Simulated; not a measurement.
The same group exchange along the group B, Ga, In.

Program: an electronic-structure code. Geometries: PBE0-D4/def2-TZVP. ΔE: electronic, gas phase. CBS: MP2 limit from def2 TZ/QZ plus the TZ coupled-cluster correction, frozen cores. This one scheme is used for every species. DFT in def2-TZVPP. Elements past krypton have def2 core potentials. For Ga, In outer-core shells are correlated without core-valence functions, which leaves a few kJ/mol of doubt a bond. Scalar relativity is left out up to krypton. One conformer a species, not always the lowest.

| reaction | PBE-D4 (kJ/mol) | CCSD/CBS(def2) (kJ/mol) | MP2/CBS(def2) (kJ/mol) |
| --- | --- | --- | --- |
| `CBC` + CH₃OH → `CBCO` + CH₄ | -7 | -2 | -2 |
| `[CH3][GaH][CH3]` + CH₃OH → `[CH3][GaH][CH2]O` + CH₄ | 6 | 14 | 13 |
| `[CH3][InH][CH3]` + CH₃OH → `[CH3][InH][CH2]O` + CH₄ | 6 | 15 | 14 |

(1) Give the CCSD(T)/CBS values in the same order. (Estimate.)

Largest T1 diagnostic: 0.012, for `[CH3][InH][CH2]O`.

Answers

(1) The calculation gave: -3, 12, 13 kJ/mol.

Wall times of runs on species here (5 to 11 atoms): PBE-D4/def2-TZVPP single point (8 runs), 0.3 to 3.8 s each; PBE0-D4/def2-TZVP vibrational analysis (7 runs), 1.7 s to 3.7 min each. They ran on 2 to 4 threads of various Arm Neoverse processors (where recorded). Some hosts were shared, and the program was a development build.
